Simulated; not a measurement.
Relaxation of [(Me)3Zr]2NH (C₆H₁₉NZr₂) with RKS PBE-D4/def2-SVP.

```sh
$ dft run in.yaml --threads 4 --pin off --events-out ev --progress --plain --max-ram 6963MiB
```

```yaml
crystal:
  periodic: [false, false, false]
  atoms:
    - {symbol: Zr, position_ang: [-0.980950, 0.097850, -1.354300]}
    - {symbol: C, position_ang: [-2.193190, -1.127930, 0.150280]}
    - {symbol: C, position_ang: [-0.022060, -1.075040, -3.043820]}
    - {symbol: C, position_ang: [-2.479160, 1.378770, -2.465380]}
    - {symbol: N, position_ang: [0.354440, 1.350810, -0.444460]}
    - {symbol: Zr, position_ang: [1.009500, 0.375150, 1.237000]}
    - {symbol: C, position_ang: [3.082950, 1.183570, 1.650840]}
    - {symbol: C, position_ang: [1.390250, -1.843000, 0.845890]}
    - {symbol: C, position_ang: [-0.081290, 0.868440, 3.170230]}
    - {symbol: H, position_ang: [-2.284180, -2.180960, -0.173190]}
    - {symbol: H, position_ang: [-1.786520, -1.156480, 1.180630]}
    - {symbol: H, position_ang: [-3.222090, -0.733220, 0.235700]}
    - {symbol: H, position_ang: [-0.608890, -1.976150, -3.302500]}
    - {symbol: H, position_ang: [0.043730, -0.466920, -3.965250]}
    - {symbol: H, position_ang: [1.002950, -1.416590, -2.817000]}
    - {symbol: H, position_ang: [-3.130650, 1.934650, -1.768840]}
    - {symbol: H, position_ang: [-1.981950, 2.121350, -3.114230]}
    - {symbol: H, position_ang: [-3.132330, 0.767180, -3.111590]}
    - {symbol: H, position_ang: [1.065980, 1.812220, -1.041570]}
    - {symbol: H, position_ang: [3.506150, 0.764790, 2.579930]}
    - {symbol: H, position_ang: [3.780320, 0.937970, 0.830070]}
    - {symbol: H, position_ang: [3.074490, 2.282290, 1.761620]}
    - {symbol: H, position_ang: [1.103090, -2.452350, 1.722860]}
    - {symbol: H, position_ang: [2.461610, -2.041330, 0.661230]}
    - {symbol: H, position_ang: [0.844070, -2.270170, -0.017100]}
    - {symbol: H, position_ang: [0.348450, 1.755280, 3.670070]}
    - {symbol: H, position_ang: [-1.155710, 1.076520, 3.029660]}
    - {symbol: H, position_ang: [-0.009000, 0.033330, 3.893210]}
basis:
  gaussian: {orbitals: def2-SVP}
hamiltonian: {xc: pbe, dispersion: d4}
scf: {lower_state_search: "off"}
output: {orbitals: {seedname: orbitals}}
relax: {f_tol: 0.03, max_steps: 70}
```

It took 1.7 min on 4 threads of Arm Neoverse V2 on a shared host.

Positions (Å) and forces (eV/Å) at steps 1, 2, 3, 4, 5, 6, 7, 9, 10, 12 of 23:

```xyz
28
step=1 energy=-10568.1405 eV
Zr   -0.981    0.098   -1.354   -1.088   -0.086   -1.039
C    -2.193   -1.128    0.150    0.625    0.406   -0.253
C    -0.022   -1.075   -3.044   -0.174    0.243    0.494
C    -2.479    1.379   -2.465    0.498   -0.205    0.314
N     0.354    1.351   -0.444   -0.086   -0.787    0.057
Zr    1.010    0.375    1.237    1.374    0.374    1.134
C     3.083    1.184    1.651   -0.586   -0.181   -0.229
C     1.390   -1.843    0.846   -0.423    0.588   -0.095
C    -0.081    0.868    3.170    0.041   -0.299   -0.612
H    -2.284   -2.181   -0.173    0.084   -0.284   -0.143
H    -1.787   -1.156    1.181    0.060   -0.030    0.252
H    -3.222   -0.733    0.236   -0.228    0.227   -0.039
H    -0.609   -1.976   -3.303   -0.195   -0.215    0.002
H     0.044   -0.467   -3.965   -0.029    0.218   -0.173
H     1.003   -1.417   -2.817    0.283   -0.090    0.102
H    -3.131    1.935   -1.769   -0.142    0.140    0.227
H    -1.982    2.121   -3.114    0.148    0.183   -0.139
H    -3.132    0.767   -3.112   -0.134   -0.281   -0.152
H     1.066    1.812   -1.042   -0.089    0.136    0.104
H     3.506    0.765    2.580    0.026   -0.185    0.271
H     3.780    0.938    0.830    0.140   -0.096   -0.229
H     3.074    2.282    1.762   -0.080    0.277    0.021
H     1.103   -2.452    1.723   -0.144   -0.088    0.273
H     2.462   -2.041    0.661    0.307    0.107   -0.057
H     0.844   -2.270   -0.017   -0.108   -0.132   -0.188
H     0.348    1.755    3.670    0.210    0.245    0.008
H    -1.156    1.077    3.030   -0.326    0.061   -0.033
H    -0.009    0.033    3.893    0.037   -0.248    0.120
28
step=2 energy=-10568.3731 eV
Zr   -1.080    0.071   -1.453    0.794    0.087    1.100
C    -2.149   -1.107    0.141    0.033    0.008   -0.150
C    -0.029   -1.082   -3.033    0.016   -0.130   -0.032
C    -2.484    1.395   -2.476   -0.151    0.273   -0.094
N     0.349    1.162   -0.422    0.463    0.111   -0.251
Zr    1.141    0.391    1.342   -1.188   -0.408   -1.188
C     3.116    1.194    1.654    0.554    0.269    0.021
C     1.356   -1.807    0.843   -0.025    0.155    0.192
C    -0.094    0.846    3.148   -0.022   -0.063   -0.047
H    -2.244   -2.165   -0.192   -0.001   -0.124   -0.044
H    -1.771   -1.150    1.188    0.114    0.090   -0.088
H    -3.183   -0.699    0.206   -0.111    0.050   -0.026
H    -0.621   -1.986   -3.293   -0.046   -0.126   -0.076
H     0.032   -0.458   -3.952   -0.023    0.043   -0.095
H     1.003   -1.419   -2.800    0.000    0.005    0.064
H    -3.134    1.944   -1.763   -0.081    0.045    0.008
H    -1.981    2.139   -3.128   -0.019    0.071   -0.086
H    -3.131    0.758   -3.115   -0.125   -0.022   -0.126
H     0.975    1.817   -0.977   -0.618   -0.528    0.543
H     3.518    0.759    2.593    0.144    0.002    0.128
H     3.804    0.938    0.822    0.103    0.007   -0.005
H     3.084    2.298    1.765    0.093    0.092    0.046
H     1.077   -2.417    1.731   -0.025   -0.057    0.104
H     2.441   -1.982    0.666    0.128    0.005    0.006
H     0.828   -2.264   -0.023   -0.052    0.167    0.013
H     0.365    1.741    3.626    0.063    0.078    0.072
H    -1.174    1.070    3.021   -0.015   -0.022   -0.072
H    -0.014    0.014    3.882   -0.005   -0.078    0.083
28
step=3 energy=-10568.5120 eV
Zr   -1.059    0.078   -1.437    0.107    0.100    0.253
C    -2.147   -1.119    0.113    0.045   -0.036   -0.049
C    -0.052   -1.115   -3.034   -0.008   -0.074    0.052
C    -2.487    1.411   -2.488    0.014    0.065    0.005
N     0.345    1.173   -0.419    0.355    0.364   -0.283
Zr    1.135    0.383    1.308   -0.189   -0.140   -0.320
C     3.151    1.199    1.654    0.115    0.102    0.000
C     1.359   -1.809    0.887   -0.061    0.036    0.064
C    -0.087    0.818    3.132   -0.053   -0.049   -0.063
H    -2.225   -2.189   -0.191    0.017   -0.005   -0.014
H    -1.734   -1.114    1.148    0.018    0.032   -0.053
H    -3.185   -0.719    0.184   -0.032    0.019   -0.012
H    -0.635   -2.028   -3.295   -0.021   -0.026   -0.003
H     0.015   -0.496   -3.958   -0.003    0.022   -0.035
H     0.979   -1.442   -2.780    0.019   -0.004    0.005
H    -3.145    1.959   -1.779   -0.045    0.021    0.015
H    -1.991    2.163   -3.139   -0.001    0.032   -0.041
H    -3.136    0.780   -3.136   -0.049   -0.012   -0.051
H     0.861    1.957   -0.904   -0.441   -0.581    0.414
H     3.557    0.770    2.597    0.054   -0.003    0.060
H     3.853    0.941    0.831    0.047    0.001   -0.011
H     3.135    2.305    1.764    0.051    0.047    0.020
H     1.064   -2.427    1.767   -0.015    0.023    0.019
H     2.442   -2.000    0.700    0.040    0.012    0.001
H     0.807   -2.218    0.011    0.005    0.043    0.018
H     0.371    1.707    3.624    0.027    0.034    0.032
H    -1.162    1.051    2.974   -0.003    0.000   -0.016
H    -0.033   -0.021    3.864    0.008   -0.024   -0.005
28
step=4 energy=-10568.5608 eV
Zr   -1.068    0.115   -1.434    0.016    0.002    0.009
C    -2.116   -1.105    0.109    0.015    0.016    0.003
C    -0.081   -1.171   -2.982   -0.019    0.042    0.028
C    -2.495    1.473   -2.482   -0.008   -0.020   -0.023
N     0.358    1.178   -0.428   -0.007   -0.226    0.063
Zr    1.182    0.376    1.267   -0.099    0.002   -0.014
C     3.196    1.249    1.649    0.041    0.021    0.030
C     1.364   -1.817    0.901    0.027    0.022    0.001
C    -0.121    0.749    3.050    0.079    0.030   -0.012
H    -2.122   -2.183   -0.178   -0.003    0.001   -0.014
H    -1.693   -1.048    1.139   -0.024    0.010   -0.046
H    -3.176   -0.762    0.172   -0.008   -0.014    0.005
H    -0.685   -2.083   -3.198   -0.011    0.006    0.014
H    -0.004   -0.599   -3.937   -0.011   -0.009    0.002
H     0.946   -1.507   -2.720   -0.009    0.000    0.009
H    -3.167    2.005   -1.772    0.002    0.003    0.005
H    -2.002    2.241   -3.118    0.009    0.015    0.001
H    -3.143    0.861   -3.154    0.003    0.000   -0.002
H     0.802    2.011   -0.844    0.009    0.122   -0.032
H     3.615    0.833    2.596   -0.007   -0.003    0.000
H     3.920    1.010    0.837   -0.009    0.001    0.003
H     3.171    2.356    1.764    0.003    0.005   -0.004
H     1.002   -2.393    1.784    0.005    0.014    0.001
H     2.445   -2.054    0.761    0.008   -0.014    0.017
H     0.827   -2.212    0.011    0.000    0.004   -0.004
H     0.342    1.592    3.619   -0.007   -0.025    0.006
H    -1.180    1.025    2.862    0.007   -0.010   -0.027
H    -0.118   -0.138    3.727   -0.001    0.005   -0.021
28
step=5 energy=-10568.5724 eV
Zr   -1.082    0.123   -1.428   -0.035   -0.020   -0.162
C    -2.148   -1.119    0.080   -0.079    0.013   -0.054
C    -0.117   -1.175   -2.970   -0.025   -0.026    0.059
C    -2.489    1.482   -2.502    0.024    0.048    0.037
N     0.369    1.155   -0.435   -0.040    0.060    0.004
Zr    1.199    0.375    1.256    0.197   -0.037    0.093
C     3.205    1.265    1.666   -0.046   -0.001   -0.036
C     1.398   -1.818    0.909    0.013    0.014    0.031
C    -0.070    0.756    3.052   -0.075   -0.050   -0.089
H    -2.116   -2.194   -0.216    0.012    0.004    0.008
H    -1.753   -1.049    1.115    0.033   -0.018    0.084
H    -3.220   -0.812    0.122    0.015   -0.007   -0.012
H    -0.729   -2.091   -3.142   -0.007    0.000    0.001
H    -0.062   -0.631   -3.940    0.008    0.009   -0.012
H     0.913   -1.507   -2.713    0.004    0.006   -0.015
H    -3.179    1.999   -1.796   -0.016   -0.012   -0.009
H    -1.984    2.269   -3.107   -0.004   -0.023   -0.001
H    -3.115    0.879   -3.200   -0.007    0.001   -0.013
H     0.719    2.056   -0.804   -0.008    0.012   -0.001
H     3.603    0.856    2.623    0.001    0.002    0.009
H     3.936    1.012    0.866    0.025    0.002   -0.004
H     3.180    2.374    1.764    0.008   -0.005    0.004
H     0.980   -2.373    1.780   -0.009   -0.019    0.015
H     2.482   -2.072    0.838    0.002    0.003    0.003
H     0.906   -2.220   -0.003   -0.006    0.002   -0.017
H     0.406    1.554    3.666    0.009    0.030    0.026
H    -1.115    1.068    2.838    0.006    0.020    0.033
H    -0.116   -0.163    3.681   -0.002   -0.011    0.018
28
step=6 energy=-10568.5789 eV
Zr   -1.090    0.136   -1.433   -0.022    0.004   -0.080
C    -2.162   -1.112    0.067   -0.067   -0.006   -0.009
C    -0.142   -1.195   -2.953   -0.031   -0.032    0.003
C    -2.491    1.505   -2.504   -0.010    0.036    0.005
N     0.373    1.149   -0.433    0.015    0.214   -0.052
Zr    1.231    0.370    1.248    0.083   -0.017    0.053
C     3.229    1.283    1.659   -0.022    0.000   -0.018
C     1.432   -1.824    0.930    0.040   -0.044    0.046
C    -0.071    0.736    3.023   -0.032   -0.035    0.038
H    -2.089   -2.186   -0.227   -0.001    0.027    0.018
H    -1.787   -1.029    1.111    0.010   -0.016    0.020
H    -3.245   -0.839    0.087    0.052   -0.013   -0.014
H    -0.764   -2.111   -3.096    0.016    0.024    0.000
H    -0.097   -0.673   -3.938    0.003   -0.008    0.014
H     0.889   -1.527   -2.703    0.002    0.002   -0.011
H    -3.210    1.995   -1.806    0.017   -0.025   -0.025
H    -1.979    2.312   -3.077   -0.016   -0.030    0.012
H    -3.091    0.911   -3.235    0.020    0.022    0.014
H     0.662    2.094   -0.758   -0.048   -0.184    0.054
H     3.614    0.890    2.630   -0.001    0.008   -0.002
H     3.978    1.025    0.876   -0.008    0.003    0.010
H     3.196    2.393    1.744    0.007   -0.006    0.002
H     0.968   -2.370    1.786    0.024    0.021   -0.054
H     2.516   -2.095    0.905   -0.067    0.016   -0.001
H     0.970   -2.219   -0.003    0.008    0.000    0.011
H     0.426    1.490    3.683   -0.045   -0.046   -0.029
H    -1.098    1.101    2.802    0.065   -0.004    0.033
H    -0.168   -0.208    3.615    0.007    0.088   -0.039
28
step=7 energy=-10568.5813 eV
Zr   -1.095    0.136   -1.437   -0.009   -0.008    0.011
C    -2.167   -1.112    0.063   -0.026   -0.005    0.003
C    -0.152   -1.203   -2.955   -0.007   -0.006   -0.010
C    -2.492    1.511   -2.504   -0.013    0.015   -0.014
N     0.364    1.147   -0.424    0.054    0.120   -0.062
Zr    1.237    0.368    1.253   -0.005    0.028    0.017
C     3.229    1.291    1.661   -0.003    0.000   -0.006
C     1.443   -1.826    0.936    0.020   -0.033    0.022
C    -0.069    0.734    3.026   -0.001   -0.020    0.047
H    -2.093   -2.186   -0.229   -0.002    0.020    0.006
H    -1.797   -1.029    1.110    0.000   -0.001   -0.011
H    -3.249   -0.839    0.076    0.021   -0.007   -0.003
H    -0.773   -2.118   -3.096    0.007    0.017    0.004
H    -0.111   -0.680   -3.939    0.001   -0.008    0.005
H     0.881   -1.533   -2.711   -0.001    0.000   -0.005
H    -3.229    1.980   -1.811    0.018   -0.015   -0.017
H    -1.980    2.333   -3.055   -0.013   -0.016    0.013
H    -3.072    0.925   -3.257    0.018    0.019    0.014
H     0.682    2.074   -0.771   -0.052   -0.133    0.057
H     3.613    0.909    2.636   -0.003    0.005   -0.006
H     3.981    1.026    0.883   -0.002    0.001    0.006
H     3.197    2.401    1.734   -0.002   -0.006   -0.002
H     0.974   -2.380    1.784    0.016    0.016   -0.032
H     2.526   -2.094    0.916   -0.033    0.006    0.001
H     0.989   -2.216   -0.003    0.007    0.001    0.009
H     0.436    1.472    3.696   -0.026   -0.035   -0.029
H    -1.089    1.120    2.809    0.035   -0.005    0.008
H    -0.185   -0.212    3.610    0.004    0.051   -0.027
28
step=9 energy=-10568.5843 eV
Zr   -1.103    0.129   -1.441   -0.003   -0.005   -0.002
C    -2.200   -1.112    0.049    0.014    0.000    0.003
C    -0.177   -1.224   -2.957    0.007    0.003   -0.004
C    -2.469    1.533   -2.511   -0.049    0.029   -0.064
N     0.357    1.124   -0.416   -0.017   -0.053    0.020
Zr    1.244    0.361    1.261   -0.003    0.000   -0.005
C     3.222    1.320    1.643    0.021    0.003    0.024
C     1.477   -1.833    0.955   -0.012    0.009   -0.016
C    -0.051    0.718    3.043   -0.013    0.014    0.021
H    -2.118   -2.187   -0.235   -0.001   -0.001    0.000
H    -1.838   -1.020    1.097   -0.005    0.000   -0.002
H    -3.282   -0.845    0.049   -0.008    0.004    0.002
H    -0.803   -2.140   -3.072    0.002    0.000    0.002
H    -0.157   -0.716   -3.950   -0.003    0.000    0.004
H     0.861   -1.553   -2.732   -0.005    0.000    0.003
H    -3.269    1.922   -1.837    0.050   -0.020   -0.051
H    -1.948    2.411   -2.962   -0.048   -0.064    0.041
H    -2.973    0.986   -3.347    0.047    0.055    0.074
H     0.647    2.060   -0.745    0.019    0.050   -0.016
H     3.600    0.990    2.641   -0.009    0.010   -0.024
H     3.984    1.023    0.887   -0.005    0.005    0.005
H     3.181    2.433    1.663   -0.001   -0.018   -0.006
H     0.992   -2.391    1.789   -0.001   -0.004    0.005
H     2.560   -2.098    0.958    0.007   -0.001    0.001
H     1.045   -2.219    0.005    0.005    0.001    0.008
H     0.484    1.402    3.745   -0.014   -0.023   -0.021
H    -1.046    1.168    2.834    0.027   -0.016    0.010
H    -0.222   -0.241    3.587   -0.002    0.021   -0.011
28
step=10 energy=-10568.5851 eV
Zr   -1.106    0.128   -1.440   -0.001    0.005    0.007
C    -2.205   -1.109    0.051    0.009   -0.002   -0.002
C    -0.176   -1.225   -2.954    0.001   -0.002   -0.004
C    -2.468    1.533   -2.511   -0.031    0.021   -0.044
N     0.356    1.122   -0.416   -0.010   -0.028    0.010
Zr    1.244    0.361    1.262   -0.003   -0.005   -0.011
C     3.223    1.321    1.640    0.012    0.002    0.017
C     1.480   -1.833    0.954   -0.010    0.005   -0.010
C    -0.051    0.715    3.043   -0.009    0.006    0.013
H    -2.123   -2.185   -0.231   -0.001   -0.003    0.000
H    -1.845   -1.016    1.100   -0.002    0.001    0.000
H    -3.287   -0.841    0.049   -0.005    0.003    0.001
H    -0.801   -2.142   -3.067    0.002   -0.002    0.000
H    -0.158   -0.718   -3.947   -0.001    0.000    0.003
H     0.862   -1.552   -2.729   -0.003    0.000    0.003
H    -3.283    1.905   -1.846    0.033   -0.014   -0.031
H    -1.950    2.423   -2.939   -0.031   -0.042    0.027
H    -2.952    0.996   -3.363    0.029    0.033    0.047
H     0.649    2.056   -0.748    0.011    0.028   -0.009
H     3.598    1.003    2.642   -0.006    0.008   -0.015
H     3.987    1.017    0.889   -0.005    0.003    0.003
H     3.179    2.434    1.646    0.002   -0.011   -0.004
H     0.994   -2.393    1.786    0.000   -0.003    0.004
H     2.564   -2.095    0.959    0.005    0.000    0.001
H     1.053   -2.220    0.002    0.003    0.002    0.005
H     0.491    1.386    3.751   -0.007   -0.011   -0.008
H    -1.041    1.176    2.837    0.016   -0.009    0.005
H    -0.233   -0.246    3.580   -0.001    0.013   -0.007
28
step=12 energy=-10568.5863 eV
Zr   -1.114    0.129   -1.434   -0.012    0.010   -0.003
C    -2.221   -1.094    0.062   -0.009   -0.002    0.002
C    -0.181   -1.235   -2.935   -0.007   -0.006    0.004
C    -2.467    1.535   -2.517   -0.049    0.055   -0.044
N     0.352    1.119   -0.414    0.016    0.052   -0.021
Zr    1.247    0.357    1.258    0.007    0.021    0.001
C     3.222    1.330    1.629    0.018    0.026    0.006
C     1.493   -1.833    0.940    0.009   -0.010    0.012
C    -0.048    0.698    3.043   -0.006   -0.007    0.037
H    -2.144   -2.172   -0.210    0.000    0.000    0.002
H    -1.867   -0.992    1.113    0.003   -0.001   -0.001
H    -3.303   -0.821    0.054    0.011   -0.002   -0.002
H    -0.798   -2.158   -3.042   -0.001    0.000    0.000
H    -0.161   -0.738   -3.934    0.004   -0.001    0.001
H     0.858   -1.553   -2.700    0.003    0.000   -0.003
H    -3.354    1.810   -1.896    0.078   -0.026   -0.065
H    -1.967    2.483   -2.827   -0.056   -0.085    0.025
H    -2.847    1.042   -3.447    0.034    0.054    0.086
H     0.652    2.053   -0.750   -0.016   -0.044    0.019
H     3.573    1.088    2.661   -0.011    0.011   -0.042
H     4.002    0.970    0.918   -0.020    0.011    0.027
H     3.181    2.441    1.550    0.007   -0.054    0.005
H     1.009   -2.398    1.770    0.001   -0.001   -0.003
H     2.580   -2.083    0.952   -0.009    0.001   -0.001
H     1.075   -2.224   -0.014   -0.003    0.001   -0.003
H     0.525    1.300    3.790   -0.030   -0.028   -0.031
H    -1.007    1.226    2.851    0.030   -0.015    0.008
H    -0.293   -0.278    3.528    0.007    0.040   -0.014
```

In the def2 sets Zr takes a core potential; there is no spin–orbit coupling. The relaxation made no stability test and no search for a lower SCF solution.
